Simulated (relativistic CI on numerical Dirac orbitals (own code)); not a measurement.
Calculated levels, At XXVII

Computed by Dirac-Coulomb-Breit CI, separate exchange-only KLI orbitals for each configuration, model QED, unscaled Slater integrals (own radial code, finite nucleus).

CI space (outside the closed core [Ar] 3d10): 4s2 4p6 4d10 4f13, 4s2 4p6 4d10 4f12 5s, 4s2 4p6 4d10 4f11 5s2, 4s2 4p6 4d10 4f12 5p, 4s2 4p6 4d9 4f14, 4s2 4p6 4d10 4f11 5s 5p, 4s2 4p6 4d10 4f11 5p2, 4s2 4p6 4d10 4f11 5s 5d, 4s2 4p6 4d10 4f12 5d, 4s2 4p5 4d10 4f14, 4s2 4p6 4d9 4f12 5s2, 4s2 4p6 4d10 4f12 6s, 4s2 4p6 4d9 4f13 5p, 4s2 4p6 4d10 4f12 5g, 4s 4p6 4d10 4f14, 4s2 4p6 4d8 4f14 5s. Levels of other configurations are missing.

The lowest level is 4s2 4p6 4d10 4f13 2F°_7/2, with 100 % of that term; Hund's rules for 4s2 4p6 4d10 4f13 give 2F° with J = 7/2, in agreement.

| No. | Configuration | Term | J | E (cm⁻¹) | % | Next component (%) | Landé g | Lifetime (s) |
| --- | --- | --- | --- | --- | --- | --- | --- | --- |
| 1 | 4s2 4p6 4d10 4f13 | 2F° | 7/2 | 0 | 100 |  | 1.139 |  |
| 2 | 4s2 4p6 4d10 4f13 | 2F° | 5/2 | 53829 | 100 |  | 0.853 | 4.18e-04 |
| 3 | 4s2 4p6 4d10 4f12 5s | 4H | 13/2 | 687097 | 97 | 3 2I | 1.223 |  |
| 4 | 4s2 4p6 4d10 4f12 5s | 2H | 11/2 | 698046 | 54 | 43 4H | 1.100 |  |
| 5 | 4s2 4p6 4d10 4f12 5s | 4F | 9/2 | 700778 | 66 | 31 2G | 1.248 | 6.96e-05 |
| 6 | 4s2 4p6 4d10 4f12 5s | 2G | 7/2 | 707547 | 39 | 33 2F | 1.027 | 1.42e-05 |
| 7 | 4s2 4p6 4d10 4f12 5s | 2D | 3/2 | 737433 | 46 | 44 4F | 0.687 | 3.07e-05 |
| 8 | 4s2 4p6 4d10 4f12 5s | 2D | 5/2 | 738049 | 46 | 30 4F | 1.186 | 1.68e-05 |
| 9 | 4s2 4p6 4d10 4f12 5s | 4H | 9/2 | 742151 | 79 | 15 2H | 0.974 | 2.16e-04 |
| 10 | 4s2 4p6 4d10 4f12 5s | 4H | 11/2 | 743905 | 56 | 44 2H | 1.110 | 2.71e-04 |
| 11 | 4s2 4p6 4d10 4f12 5s | 4F | 7/2 | 752200 | 58 | 24 4H | 1.037 | 5.33e-05 |
| 12 | 4s2 4p6 4d10 4f12 5s | 2G | 9/2 | 756935 | 38 | 34 2H | 1.098 | 1.55e-05 |
| 13 | 4s2 4p6 4d10 4f12 5s | 4F | 5/2 | 760820 | 53 | 38 2F | 0.991 | 3.49e-05 |
| 14 | 4s2 4p6 4d10 4f12 5s | 2F | 7/2 | 762095 | 59 | 20 4F | 1.068 | 4.58e-06 |
| 15 | 4s2 4p6 4d10 4f12 5s | 4P | 5/2 | 791522 | 55 | 37 2F | 1.277 | 1.58e-05 |
| 16 | 4s2 4p6 4d10 4f12 5s | 4P | 1/2 | 792740 | 71 | 20 2S | 2.365 |  |
| 17 | 4s2 4p6 4d10 4f12 5s | 4F | 3/2 | 793254 | 39 | 29 2P | 1.032 | 3.77e-05 |
| 18 | 4s2 4p6 4d10 4f12 5s | 4H | 7/2 | 801189 | 53 | 38 2G | 0.788 | 7.64e-06 |
| 19 | 4s2 4p6 4d10 4f12 5s | 2I | 13/2 | 806458 | 97 | 3 4H | 1.077 | 6.57e-04 |
| 20 | 4s2 4p6 4d10 4f12 5s | 2I | 11/2 | 806753 | 96 | 3 2H | 0.925 | 7.23e-04 |
| 21 | 4s2 4p6 4d10 4f12 5s | 2H | 9/2 | 807648 | 49 | 29 2G | 0.989 | 2.02e-05 |
| 22 | 4s2 4p6 4d10 4f12 5s | 4P | 3/2 | 813627 | 70 | 23 2P | 1.561 | 1.28e-04 |
| 23 | 4s2 4p6 4d10 4f12 5s | 2P | 1/2 | 823905 | 82 | 15 4P | 1.000 | 5.09e-04 |
| 24 | 4s2 4p6 4d10 4f12 5s | 2D | 5/2 | 841254 | 50 | 24 4P | 1.217 | 6.14e-06 |
| 25 | 4s2 4p6 4d10 4f12 5s | 2D | 3/2 | 844455 | 44 | 40 2P | 0.971 | 4.02e-05 |
| 26 | 4s2 4p6 4d10 4f12 5s | 2S | 1/2 | 926503 | 77 | 13 4P | 1.963 | 6.23e-05 |
| 27 | 4s2 4p6 4d10 4f12 5p | 4G° | 11/2 | 1137243 | 61 | 19 2H° | 1.203 | 3.33e-11 |
| 28 | 4s2 4p6 4d10 4f12 5p | 2I° | 13/2 | 1143252 | 44 | 29 4I° | 1.118 | 3.41e-11 |
| 29 | 4s2 4p6 4d10 4f12 5p | 2F° | 7/2 | 1150829 | 32 | 32 4D° | 1.192 | 3.33e-11 |
| 30 | 4s2 4p6 4d10 4f12 5p | 2G° | 9/2 | 1154749 | 35 | 27 2H° | 1.087 | 3.37e-11 |
| 31 | 4s2 4p6 4d10 4f12 5p | 2D° | 3/2 | 1187310 | 43 | 25 2P° | 0.989 | 3.33e-11 |
| 32 | 4s2 4p6 4d10 4f12 5p | 2F° | 5/2 | 1188939 | 44 | 28 4G° | 0.885 | 3.33e-11 |
| 33 | 4s2 4p6 4d10 4f12 5p | 4I° | 11/2 | 1191444 | 54 | 20 2I° | 0.993 | 3.41e-11 |
| 34 | 4s2 4p6 4d10 4f12 5p | 4G° | 9/2 | 1192888 | 34 | 30 4H° | 1.045 | 3.29e-11 |
| 35 | 4s2 4p6 4d10 4f12 5p | 4G° | 7/2 | 1202584 | 32 | 25 2G° | 1.024 | 3.36e-11 |
| 36 | 4s2 4p6 4d10 4f12 5p | 2H° | 9/2 | 1206995 | 31 | 24 2G° | 0.993 | 3.31e-11 |
| 37 | 4s2 4p6 4d10 4f12 5p | 4F° | 5/2 | 1208580 | 40 | 29 4D° | 1.136 | 3.28e-11 |
| 38 | 4s2 4p6 4d10 4f12 5p | 2F° | 7/2 | 1214122 | 29 | 29 4G° | 1.056 | 3.23e-11 |
| 39 | 4s2 4p6 4d10 4f12 5p | 4P° | 3/2 | 1241358 | 28 | 21 4D° | 1.219 | 3.28e-11 |
| 40 | 4s2 4p6 4d10 4f12 5p | 4G° | 5/2 | 1245005 | 29 | 26 2D° | 1.039 | 3.28e-11 |
| 41 | 4s2 4p6 4d10 4f12 5p | 4D° | 1/2 | 1246298 | 44 | 40 2P° | 0.665 | 3.27e-11 |
| 42 | 4s2 4p6 4d10 4f12 5p | 4I° | 9/2 | 1250150 | 44 | 38 2H° | 0.863 | 3.41e-11 |
| 43 | 4s2 4p6 4d10 4f12 5p | 2K° | 13/2 | 1253963 | 74 | 24 2I° | 0.968 | 3.44e-11 |
| 44 | 4s2 4p6 4d10 4f12 5p | 2H° | 11/2 | 1258234 | 65 | 32 2I° | 1.038 | 3.22e-11 |
| 45 | 4s2 4p6 4d10 4f12 5p | 4P° | 1/2 | 1261884 | 55 | 27 4D° | 1.820 | 3.32e-11 |

Energies count from the lowest computed level; ° marks odd parity; lifetimes are radiative, by E1, M1, E2, M2 decay to levels of this space only; some are left blank where a channel outside the calculation adds to the decay or the decay crosses a small, uncertain gap.

The mean weight of the leading LS term, summed over parents, in these 45 levels is 55 %, and that of the leading jj configuration (from the same eigenvectors) 93 %, so jj coupling describes them better and the LS labels are nominal.

At this charge transitions that keep the count of f electrons are usually good to a few per cent. Terms inside the open d or f shell come out 10 to 20 % too wide with unscaled integrals. Levels that differ in their count of f electrons can be misplaced by several ten thousand cm⁻¹, since the correlation energy of f electrons is missing or only estimated; rates across such gaps can be off by orders of magnitude.

LS names give the leading component of a level, which can be under half, so a name can repeat, a term be missing and a line seem to break the LS rules.

Cost: the run behind this took 2.8 s on one thread (processor not recorded).
